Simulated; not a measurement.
ZnCNCl5⁴⁻ (relaxed from a model of [Zn(CN)Cl5]4-, whose bonding it doesn't keep). Charge -4, multiplicity 3. Geometry r2SCAN-D4/def2-SVPD, loosely relaxed, that of the charge -4 singlet; atoms count from 1.

Cartesian coordinates in Å:
```
Zn 0.107 -0.434 0.062
C 1.103 -1.795 0.885
N 1.719 -2.642 1.397
Cl -0.997 1.099 -0.853
Cl -12.162 -1.791 8.804
Cl 11.117 3.664 -9.692
Cl -6.174 -8.748 -10.389
Cl 5.287 10.647 9.784
```

A multiply charged anion in the gas phase is held together partly by the finite basis. The highest occupied level of the charge -4 triplet lies above zero (up to 4.65 eV). By energy differences it is unbound by 2.62 eV (vertical, against the charge -3 doublet, at PBE-D4/def2-TZVPD) and held by the finite basis. The gap within one spin of the charge -4 triplet nearly closes, so an electron or hole may be smeared out by delocalisation error. The geometry of the charge -4 triplet is only loosely relaxed. In the triplet geometry the species has come apart into loosely held pieces.

Question: Estimate the Mulliken populations from the PBE/def2-TZVPD orbitals of the program.

Answer: 
| atom | charge (e) | spin (α − β) | d electrons |
| --- | --- | --- | --- |
| Zn1 | -0.75 | 0.83 | 10.01 |
| C2 | 0.32 | 0.09 | – |
| N3 | -0.45 | 0.15 | – |
| Cl4 | -0.12 | -0.07 | – |
| Cl5 | -0.75 | 0.25 | – |
| Cl6 | -0.75 | 0.25 | – |
| Cl7 | -0.75 | 0.25 | – |
| Cl8 | -0.75 | 0.25 | – |
Mulliken values depend strongly on the basis. With diffuse functions, as here, like atoms can get unlike values, and bond orders can come out too low or too high.

Question: Where does the spin sit?

Answer: Summed by element: Zn 0.83, C 0.09, N 0.15, Cl 0.93, of 2 unpaired in all. Largest on single atoms: Zn1 0.83, Cl7 0.25, Cl5 0.25.

Question: And the Mayer bond orders between heavy atoms (over 0.3)?

Answer: Zn1–C2 0.79 (1.88 Å); Zn1–N3 0.45 (3.04 Å); Zn1–Cl4 0.84 (2.10 Å); C2–N3 2.08 (1.17 Å).
